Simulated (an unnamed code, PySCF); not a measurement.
Pulling on the Si1–H2 bond in H2OSi (SMILES O[SiH]) (multiplicity 1 held, fragments rigid). Energies count from the point at 1.545 Å.
Geometry at that point (charge 0, multiplicity 1):
| atom | x (Å) | y (Å) | z (Å) |
|---|---|---|---|
| Si | -0.3778 | -0.3348 | 0.3944 |
| H | -1.5370 | -0.1684 | -0.6141 |
| O | 0.7828 | 0.4964 | -0.4505 |
| H | 0.5644 | 0.8847 | -1.3039 |

Restricted levels (R-, RO-) in cc, def2 and unpolarised 6-31G sets keep to the state of the molecule at rest. U- levels take the lowest unrestricted solution at each point, which mixes spins at long bonds. Curves can end on different states.

Correlated levels freeze the cores. Rows in 6-31G* carry no dispersion term and start afresh at each structure (6-31G* with six Cartesian d functions).

The values were computed with the unnamed code with Gaussian orbitals; PySCF for 6-31G* rows. Values without a source in brackets are computed.

### Question
One of these levels gives 443.5 kJ/mol for the energy at R = 4.946 Å. Which?
(A) R-B3LYP/6-31G*
(B) U-PBE/cc-pV(T+d)Z
(C) R-CCSD(T)/cc-pV(T+d)Z
(D) R-HF/cc-pV(T+d)Z

### Answer
A, R-B3LYP/6-31G*. The others give 578.4 (R-HF/cc-pV(T+d)Z), 308.9 (U-PBE/cc-pV(T+d)Z), 216.3 (R-CCSD(T)/cc-pV(T+d)Z). The R-CCSD(T) value is a failure of the method, not the bond's true energy: on a closed-shell reference at so long a bond the perturbative triples overshoot, so the curve turns over and ends too low.

Doubts at one or more of the structures used: a restricted determinant that unrestricted orbitals would lower (R-HF/cc-pV(T+d)Z, R-B3LYP/6-31G*, R-CCSD(T)/cc-pV(T+d)Z); a spin-contaminated determinant (U-PBE/cc-pV(T+d)Z); other coupled-cluster roots lie near (R-CCSD(T)/cc-pV(T+d)Z); T1 above 0.05 (R-CCSD(T)/cc-pV(T+d)Z).
